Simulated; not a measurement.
All-electron atom: the vanadium ion V3+ in [Ne] 3s2 3p5.5 3d2 4p0.5 (fractional occupations, a model configuration).

Method: non-relativistic Kohn-Sham, BP86, spin-unpolarised, spherical densities, point nucleus; computed with a radial shooting solver on a logarithmic mesh with Libxc functionals.

Energy parts (eV):
total: -25606.230
kinetic: 25585.820
electron-nucleus: -59918.866
Hartree: 9924.560
exchange-correlation: -1197.745

Orbitals (lengths in bohr, moments of r in powers of bohr; <r^-3> diverges for s and p1/2):
orbital  occ.  eigenvalue (eV)  <r^-3>
1s          2        -5369.364       -
2s          2        -636.7122       -
2p          6        -543.5764   302.3
3s          2        -107.5284       -
3p        5.5         -81.8386   37.99
3d          2         -41.4577   3.481
4s          0         -29.3690       -
4p        0.5         -23.4383   5.366
4d          0         -15.1050  0.4957

The highest occupied level is 4p at -23.438 eV. The configuration is held as typed, so some empty levels lie below it. The electron density at the nucleus is 8190 e/bohr^3.

Run time: the calculation behind this needed 0.09 s on one thread (processor not recorded).
